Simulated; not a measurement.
The same path of C$_{2}$H$_{6}$O$_{2}$Si (11 atoms, charge 0, multiplicity 1) was run twice with different band settings. Lost on the way: Si2–H7. Made: O1–H7.

These are results of an electronic-structure code, RKS PBE-D4/def2-SVP, not measurements.

Relaxed end points:

```xyz
11
Properties=species:S:1:pos:R:3
O -1.483 1.488 1.149
Si -0.604 0.895 -0.142
C -0.254 -0.959 -0.345
C 1.223 -0.514 -0.173
O 1.091 0.920 0.056
H -1.219 1.152 2.023
H -1.140 1.684 -1.294
H -0.497 -1.413 -1.325
H -0.630 -1.623 0.458
H 1.841 -0.699 -1.078
H 1.737 -0.988 0.693
```

```xyz
11
Properties=species:S:1:pos:R:3
O -1.348 1.242 0.903
Si -0.621 0.732 -1.138
C -0.192 -1.097 -0.591
C 1.112 -0.504 -0.027
O 0.942 0.912 -0.302
H -0.388 1.461 1.049
H -1.794 2.110 0.834
H -0.062 -1.834 -1.409
H -0.872 -1.534 0.169
H 2.030 -0.878 -0.534
H 1.259 -0.668 1.067
```

Common settings: movable images 9; climbing image yes; optimiser quadratic models (default); start path through a guess of the saddle point; force threshold 0.05 eV/Å; iteration limit 60; end points relaxed.

| run | spring |
| --- | --- |
| 1 | 5.0 eV/Å² |
| 2 | 0.1 eV/Å² |

Question: What does each run give, and how far can it be trusted?

Answer: Run 1: converged after 15 iterations, highest image 2.873 eV above the first end. Neighbouring images differ by up to 1.3 eV, so the band resolves the path poorly. A vibrational analysis at the climbing image gives one clearly imaginary mode, 1243i cm⁻¹: a first-order saddle point.
Run 2: converged after 14 iterations, highest image 2.873 eV above the first end. Beside the main top the profile has a ripple of under 15 meV (maxima at images 1, 6), which may be a very shallow well or noise. Neighbouring images differ by up to 1.3 eV, so the band resolves the path poorly. Another band between the same ends (9 images) ends at a top of the same energy, where a vibrational analysis finds 1 clearly imaginary mode.
The orbitals stay closed-shell, which can raise the energy where a bond breaks towards radicals; this wasn't checked here.

Wall times: PBE-D4/def2-SVP relaxation (2 runs, 11 atoms), 29 to 42 s each; PBE-D4/def2-SVP vibrational analysis, 79 s; PBE-D4/def2-SVP path search (2 runs, 11 atoms), 4.5 to 4.6 min each. They ran on 2 threads of Arm Neoverse V1. Launch command: `dft run input.yaml --threads 2 --pin off --max-ram 3072MiB --backend cpu --events-out ev --progress --plain --runs-dir out`. The times give a sense of scale, and aren't a controlled comparison. The hosts were shared, and the program was a development build.
